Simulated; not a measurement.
The lutetium ion Lu63+, configuration [He] 2s2 2p4.

Calculated with a radial shooting solver on a logarithmic mesh with Libxc functionals: Dirac Kohn-Sham, LDA (Slater exchange, Perdew-Wang correlation), spin-unpolarised, spherical densities, point nucleus; open shells fill j = l - 1/2 first.

Energy parts (eV):
total: -245961.91
kinetic: 285321.26
electron-nucleus: -543133.02
Hartree: 14553.67
exchange-correlation: -2703.82

Orbitals (lengths in bohr, moments of r in powers of bohr; <r^-3> diverges for s and p1/2; r(max) is where P^2 peaks):
| orbital | occ. | eigenvalue (eV) | r(max) | <r> | <r^-3> | <r^2> |
|---|---|---|---|---|---|---|
| 1s1/2 | 2 | -69234.00 | 0.01213 | 0.01930 | - | 0.0005106 |
| 2s1/2 | 2 | -16263.47 | 0.06848 | 0.07916 | - | 0.007443 |
| 2p1/2 | 2 | -15922.38 | 0.05092 | 0.06539 | - | 0.005281 |
| 2p3/2 | 2 | -14730.79 | 0.05719 | 0.07251 | 15100 | 0.006362 |
| 3s1/2 | 0 | -6836.596 | 0.1801 | 0.1875 | - | 0.04023 |
| 3p1/2 | 0 | -6723.522 | 0.1665 | 0.1750 | - | 0.03560 |
| 3p3/2 | 0 | -6387.689 | 0.1772 | 0.1853 | 4481 | 0.03973 |
| 3d3/2 | 0 | -6262.061 | 0.1339 | 0.1572 | 832.9 | 0.02844 |
| 3d5/2 | 0 | -6176.580 | 0.1370 | 0.1605 | 716.2 | 0.02955 |

The highest occupied level is 2p3/2 at -14730.8 eV. Summed over all electrons, <r^2> = 0.03919 bohr^2, which gives a Langevin (diamagnetic) susceptibility term of -0.031 x 10^-6 cm^3/mol.

Time and hardware: the calculation behind this took 0.07 s of wall time on one thread (processor not recorded).
